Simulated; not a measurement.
Values are calculated unless marked as measured or tabulated.
Ionisation ladder of osmium, from Os I to Os XXII. Each ion is in the ground configuration listed by NIST, and IE = E(next ion) - E(this ion). Code: a radial shooting solver on a logarithmic mesh with Libxc functionals. Model: scalar-relativistic Kohn-Sham, exchange-only LDA, spin-polarised, spherical densities, point nucleus; open shells are filled with parallel spins first (spin-orbit coupling, left out, can overturn this in heavy ions).

| species | configuration | E (hartree) | IE, Delta-SCF (eV) | IE, NIST (eV) | kind | error (eV) |
|---|---|---|---|---|---|---|
| Os I | [Xe] 4f14 5d6 6s2 | -17236.2405 | 7.353 | 8.438 | exp. | -1.085 |
| Os II | [Xe] 4f14 5d6 6s1 | -17235.9702 | 17.237 | 17 | semi-emp. | +0.237 |
| Os III | [Xe] 4f14 5d6 | -17235.3368 | 25.340 | 25 | theory | +0.340 |
| Os IV | [Xe] 4f14 5d5 | -17234.4056 | 41.869 | 41 | theory | +0.869 |
| Os V | [Xe] 4f14 5d4 | -17232.8669 | 55.295 | 55 | theory | +0.295 |
| Os VI | [Xe] 4f14 5d3 | -17230.8349 | 69.518 | 70 | theory | -0.582 |
| Os VII | [Xe] 4f14 5d2 | -17228.2801 | 84.414 | 85 | theory | -0.686 |
| Os VIII | [Xe] 4f14 5d1 | -17225.1779 | 99.857 | 102.0 | semi-emp. | -2.163 |
| Os IX | [Xe] 4f14 | -17221.5083 | 170.32 | 168.7 | semi-emp. | +1.6 |
| Os X | [Kr] 4d10 4f14 5s2 5p5 | -17215.2491 | 189.88 | 190 | theory | -0.1 |
| Os XI | [Kr] 4d10 4f14 5s2 5p4 | -17208.2709 | 209.59 | 213 | theory | -3.4 |
| Os XII | [Kr] 4d10 4f14 5s2 5p3 | -17200.5685 | 234.81 | 235 | theory | -0.2 |
| Os XIII | [Kr] 4d10 4f14 5s2 5p2 | -17191.9395 | 279.94 | 269 | theory | +10.9 |
| Os XIV | [Kr] 4d10 4f13 5s2 5p2 | -17181.6520 | 252.68 | 298 | theory | -45.3 |
| Os XV | [Kr] 4d10 4f14 5s2 | -17172.3662 | 332.30 | 322 | theory | +10.3 |
| Os XVI | [Kr] 4d10 4f13 5s2 | -17160.1543 | 369.46 | 367 | theory | +2.5 |
| Os XVII | [Kr] 4d10 4f12 5s2 | -17146.5768 | 404.44 | 410 | theory | -5.6 |
| Os XVIII | [Kr] 4d10 4f12 5s1 | -17131.7141 | 432.47 | 436 | theory | -3.5 |
| Os XIX | [Kr] 4d10 4f12 | -17115.8212 | 467.80 | 470 | theory | -2.2 |
| Os XX | [Kr] 4d10 4f11 | -17098.6298 | 508.90 | 520 | theory | -11.1 |
| Os XXI | [Kr] 4d10 4f10 | -17079.9280 | 551.19 | 570 | theory | -18.8 |
| Os XXII | [Kr] 4d10 4f9 | -17059.6723 | 594.62 | 620 | theory | -25.4 |

Reference values: NIST Atomic Spectra Database (exp. = measured, semi-emp. = semi-empirical, theory = theoretical value adopted there). Errors are taken from the NIST values before rounding. The ionisation energy per charge of the ion left behind rises most, in proportion, at Os IX ([Xe] 4f14), from 12.482 to 18.925 eV. Against the entries that are not theoretical the mean signed error is -3.2 % and the largest -12.9 %. Open shells are spherical and high-spin; term and fine-structure splittings are not resolved. Spin-orbit splitting is averaged out at the scalar-relativistic level. Where the value falls from one ion to the next, the NIST configurations are not the lowest of this model.

Run times: 23 timed runs behind this needed 0.21 to 0.31 s of wall time each (median 0.26 s), on one thread (processor not recorded).
